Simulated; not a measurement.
Species: U45+. Configuration: [Kr] 4d10 4f1 (the NIST ground configuration). All-electron calculation, scalar-relativistic Kohn-Sham, exchange-only LDA, spin-polarised, spherical densities, point nucleus; open shells are filled with parallel spins first (spin-orbit coupling, left out, can overturn this in heavy ions). Program: a radial shooting solver on a logarithmic mesh with Libxc functionals.

Normalised radial functions P(r) = r R(r), r in bohr:

```
   r/bohr * 4p down, o 4d up, + 4f up (the largest magnitude, 2.1, reaches the edge; | marks zero, & curves that meet)
  0.00117                             &
 0.001511                             &
 0.001952                             &
 0.002521                             &*
  0.00323                             &*
 0.004173                             &*
  0.00539                             & *
 0.006963                             &  *
 0.008995                             &   *
  0.01153                             +o    *
  0.01489                             +o      *
  0.01923                             + o       *
  0.02484                             +  o       *
  0.03184                             +    o      *
  0.04113                             |+      o*
  0.05312                             | + *       o
  0.06862                        *    |  +           o
  0.08864                *            |     +         o
   0.1136            *                |          +  o
   0.1467                  *          |    o           +
   0.1895                    o        |    *                +
   0.2448       o                     |                    *   +
   0.3138   o                         |                       +  *
   0.4053         o                   |                +   *
   0.5236                  o          |        +*
   0.6763                          o  |  &
   0.8736                            o*+
    1.119                             &
    1.446                             &
```

4p down: eigenvalue -2834.6 eV, 2 radial nodes at r = 0.0603, 0.177 bohr, <r> = 0.320 bohr, 90 % of the charge inside 0.457 bohr. 4d up: eigenvalue -2494.0 eV, 1 radial node at r = 0.161 bohr, <r> = 0.321 bohr, 90 % of the charge inside 0.468 bohr. 4f up: eigenvalue -2171.0 eV, 0 radial nodes, <r> = 0.297 bohr, 90 % of the charge inside 0.442 bohr.

The calculation behind this took 0.35 s on one thread (processor not recorded).
